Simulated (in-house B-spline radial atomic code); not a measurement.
Orbital energies and mean radii along the 49-electron series, configuration 1s2 2s2 2p6 3s2 3p6 3d10 4s2 4p6 4d10 4f5/2(3). The effective charge is n√(-2ε), a non-relativistic measure. Computed with an all-electron radial atomic-structure program (B-spline basis): Dirac-Hartree-Fock, jj configuration that fills j = l - 1/2 first, finite nuclei.

| ion | Z | energy of 4d5/2 (Eh) | mean radius of 4d5/2 (bohr) | energy of 4d3/2 (Eh) | mean radius of 4d3/2 (bohr) | energy of 4f5/2 (Eh) | mean radius of 4f5/2 (bohr) | energy of 3d5/2 (Eh) | mean radius of 3d5/2 (bohr) | effective charge of 4d5/2 |
| --- | --- | --- | --- | --- | --- | --- | --- | --- | --- | --- |
| Np44+ | 93 | -90.306 | 0.32344 | -92.766 | 0.31472 | -79.186 | 0.29566 | -205.56 | 0.1372 | 53.757 |
| Pu45+ | 94 | -93.797 | 0.31833 | -96.384 | 0.30958 | -82.481 | 0.29052 | -212.36 | 0.13539 | 54.786 |
| Am46+ | 95 | ? | ? | ? | ? | ? | ? | ? | ? | ? |
| Cm47+ | 96 | -100.97 | 0.30857 | -103.83 | 0.29977 | -89.262 | 0.28078 | -226.29 | 0.13192 | 56.842 |
| Bk48+ | 97 | ? | ? | ? | ? | ? | ? | ? | ? | ? |
| Cf49+ | 98 | -108.4 | 0.29938 | -111.55 | 0.29053 | -96.299 | 0.27168 | -240.66 | 0.12862 | 58.897 |

**Question.** Fill in the row of Am46+.

**Answer.** energy of 4d5/2 (Eh): -97.352; mean radius of 4d5/2 (bohr): 0.31337; energy of 4d3/2 (Eh): -100.07; mean radius of 4d3/2 (bohr): 0.3046; energy of 4f5/2 (Eh): -85.84; mean radius of 4f5/2 (bohr): 0.28557; energy of 3d5/2 (Eh): -219.27; mean radius of 3d5/2 (bohr): 0.13364; effective charge of 4d5/2: 55.814.

**Question.** Fill in the row of Bk48+.

**Answer.** energy of 4d5/2 (Eh): -104.65; mean radius of 4d5/2 (bohr): 0.30391; energy of 4d3/2 (Eh): -107.65; mean radius of 4d3/2 (bohr): 0.29508; energy of 4f5/2 (Eh): -92.749; mean radius of 4f5/2 (bohr): 0.27615; energy of 3d5/2 (Eh): -233.42; mean radius of 3d5/2 (bohr): 0.13025; effective charge of 4d5/2: 57.87.

**Question.** How does the screening of 4d5/2 change?

**Answer.** Z less the effective charge goes from 39.24 at Z = 93 to 39.10 at Z = 98; as the effective charge is taken from the energy by the non-relativistic formula, relativistic binding enters this too.

Timing: 6 timed runs behind this took 0.6 to 0.69 s of wall time each (median 0.68 s), on one thread (processor not recorded).
